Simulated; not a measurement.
Z-matrix (Å, degrees):
```
Ge
O 1 1.7852
Ge 2 1.7769 1 117.02
O 3 1.7798 2 105.83 1 -55.94
O 3 1.7798 2 105.85 1 55.89
Ge 5 1.7804 3 116.46 2 -55.87
O 6 1.7753 5 105.76 3 55.77
O 6 1.7801 7 105.85 1 56.05
Ge 8 1.7801 6 116.37 7 -55.66
O 9 1.7755 8 105.84 6 55.68
H 3 1.5179 2 113.14 1 179.95
H 9 1.5181 10 113.34 1 179.76
H 6 1.5181 7 113.33 1 -179.83
C 1 1.9184 2 115.06 3 -179.72
H 14 1.1013 1 106.75 2 -62.60
H 14 1.1013 15 107.02 1 -113.95
C 14 1.5247 15 111.96 16 -123.04
H 17 1.1002 14 111.35 15 -179.41
H 17 1.1004 18 107.53 14 -122.30
H 17 1.1006 18 107.82 19 -115.85
```
Charge 0, spin multiplicity 1.

Question: Give the HOMO–LUMO gap, HOMO and total energy at the level CAM-B3LYP-D3(BJ)/def2-SVP // PBE0-D3(BJ)/def2-SVP.

Answer: 
```yaml
HOMO–LUMO gap: 11.09 eV
HOMO: -10.00 eV
total_energy: -240537.34 eV
```
